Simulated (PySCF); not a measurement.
PySCF input:

```python
from pyscf import gto, scf, mp, cc as ccmod

mol = gto.M(
    atom='''
    Si    0.01238304   -0.00415572    0.56251173
    F    -1.15955259   -0.87669892   -0.27278069
    F    -0.19063867    1.44031404   -0.27699259
    F     1.33092876   -0.55715066   -0.32524496
    ''',
    basis='cc-pvdz',
    charge=-1,
    spin=0,
    verbose=4,
)

mf = scf.RHF(mol)
mf.conv_tol = 1e-10
mf.max_cycle = 100
mf.kernel()
mp2 = mp.MP2(mf, frozen=8).run()
cc = ccmod.CCSD(mf, frozen=8)
cc.max_cycle = 100
cc.kernel()
et = cc.ccsd_t()
print(f'E(CCSD(T)) = {cc.e_tot + et:.9f}')
```

### Question
What final total energy does it print?

### Answer
-588.10780 Eh (CCSD(T)/cc-pVDZ).
